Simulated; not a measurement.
Computed with an electronic-structure code on PBE0-D4/def2-TZVP structures; ΔE is electronic, products minus reactants. CCSD(T)/CBS adds triple-zeta CCSD(T) − MP2 to the extrapolated MP2 energy (def2 sets, frozen cores). This one scheme is used for every species. Functionals use def2-TZVPP. B3LYP here is the variant with VWN-RPA as its local correlation; programs differ in this. Each species was taken in one conformer, which may not be the lowest.

Reaction (silylene formation by 1,1-elimination): `C[Si](C)(N)S` → `C[Si]N` + CH₃SH

| level | ΔE (kcal/mol) | difference from CCSD(T)/CBS |
| --- | --- | --- |
| r2SCAN-D4 | 73.1 | 3.3 |
| B2PLYP | 66.3 | -3.5 |
| r2SCAN | 72.2 | 2.4 |
| B3LYP | 62.1 | -7.7 |
| SCS-MP2/def2-TZVPP | 69.2 | -0.6 |
| CCSD/def2-TZVPP | 67.7 | -2.1 |
| CCSD(T)/def2-TZVPP | 68.2 | -1.6 |
| HF/def2-QZVPP | 65.3 | -4.5 |
| MP2/def2-QZVPP | 73.9 | 4.1 |
| MP2/CBS(def2) | 74.6 | 4.8 |
| CCSD(T)/CBS | 69.8 | 0 |

Largest T1 diagnostic among the species: 0.013.

From PBE to PBE0 (25 % exact exchange), in def2-TZVPP and without D4, ΔE moves by +4.4 kcal/mol. In def2-TZVPP, CCSD(T) changes the Hartree–Fock value by +2.7 kcal/mol (the triples alone add +0.5 kcal/mol) and MP2 changes it by +7.6 kcal/mol.

CCSD(T)/CBS has its own doubt, a few kJ/mol and more with outer-core shells, so smaller differences from it don't rank the levels.

Wall times of runs on species here (6 to 14 atoms): PBE0-D4/def2-TZVPP single point (3 runs), 0.35 to 4.9 s each; PBE0-D4/def2-TZVP relaxation (3 runs), 2.7 s to 2.1 min each. They ran on 2 to 4 threads of Arm Neoverse V1 or Intel Xeon 6975P-C (where recorded). Some hosts were shared, and the program was a development build.
